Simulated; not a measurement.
Reactions of `C[Si](C)(N)F`.

Isolated molecules relaxed with PBE0-D4/def2-TZVP; ΔE leaves out vibrations. CBS: MP2 limit from def2 TZ/QZ plus the TZ coupled-cluster correction, frozen cores. This one scheme is used for every species. Functionals use def2-TZVPP. For Ga, Ge outer-core shells are correlated without core-valence functions, which leaves a few kJ/mol of doubt a bond. Scalar relativity is left out up to krypton. One conformer a species, not always the lowest.

```csv
reaction,r2SCAN-D4 (kcal/mol),HF/CBS(def2) (kcal/mol),MP2/CBS(def2) (kcal/mol),B2PLYP (kcal/mol),CCSD(T)/CBS(def2) (kcal/mol)
`C[Si](C)(N)F` + `OBO[SiH2][SiH3]` → `C[Si](N)(F)BO` + `CO[SiH2][SiH3]`,67.4,67.0,68.9,66.1,66.4
`C[Si](C)(N)F` + CH₄ → `C[Si](C)(C)F` + NH₃,16.9,19.0,17.0,17.5,16.6
`C[Si](C)(N)F` + `OB(S)[SiH2][SiH3]` → `C[Si](C)(N)S` + `OB(F)[SiH2][SiH3]`,5.1,3.9,5.3,4.9,5.1
`C[Si](C)(N)F` + `O[SiH2]B(O)F` → `C[Si](N)(O)F` + `CB(F)[SiH2]O`,8.0,6.4,7.9,8.2,7.8
`C[Si](C)(N)F` + `N#C[Si](N)(N)Cl` → `C[Si](C)(F)C#N` + `N[Si](N)(N)Cl`,1.3,0.7,1.3,1.4,1.3
`C[Si](C)(N)F` + `[NH2][Al]([OH])[SH]` → `C[Si](N)(O)F` + `[CH3][Al]([NH2])[SH]`,4.4,3.7,5.1,4.6,4.6
`C[Si](C)(N)F` + `C#C[SiH2][GaH2]` → `C[Si](C)(F)[GaH2]` + `C#C[SiH2]N`,9.7,9.1,8.8,9.0,9.0
`C[Si](C)(N)F` + `C#N` → `C[Si](C)(F)C#N` + NH₃,4.5,5.3,4.8,4.7,5.0
`C[Si](C)(N)F` + `[CH3][GeH]([SiH3])[PH2]` → `C[Si](N)(F)P` + `[CH3][GeH]([CH3])[SiH3]`,7.3,7.7,6.9,7.1,6.8
`C[Si](C)(N)F` + `C=C([SiH3])OC` → `CO[Si](C)(N)F` + `C=C(C)[SiH3]`,-27.0,-33.4,-30.1,-28.8,-29.5
```

Largest T1 diagnostic: 0.014, for `OB(S)[SiH2][SiH3]`.

Wall times of runs on species here (3 to 14 atoms): PBE0-D4/def2-TZVPP single point (28 runs), 0.25 to 5.5 s each on 2 to 4 threads, plus one NVIDIA H100 GPU for 4 of the runs; PBE0-D4/def2-TZVP vibrational analysis (18 runs), 1.7 s to 3.7 min each on 2 to 4 threads, plus one NVIDIA H100 GPU for one of the runs. They ran on various AMD EPYC, Arm Neoverse and Intel Xeon processors (where recorded). Some hosts and some GPUs were shared, and the program was a development build.
